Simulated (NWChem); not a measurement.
|  | SMILES | formula | geometry optimised at |
|---|---|---|---|
| A | [SH][Mg][SeH] | MgH2SeS | PBE-D3(BJ)/def2-SVP |
| B | [AlH2][I] | AlH2I | PBE0/def2-SVP |
| C | [CH3][AlH][Br] | CH4AlBr | B3LYP/6-31G* (spherical d) |
| D | [TeH2] | H2Te | PBE0-D3(BJ)/def2-TZVP |

**Question.** Rank by vertical ionisation energy (ΔSCF), lowest first, as NWChem gives it at Hartree-Fock/def2-TZVP; def2 core potentials past Kr. Flexible species stand in one conformer each, which need not be the lowest.

**Answer.** D (8.03 eV), A (8.42 eV), B (9.09 eV), C (9.93 eV)
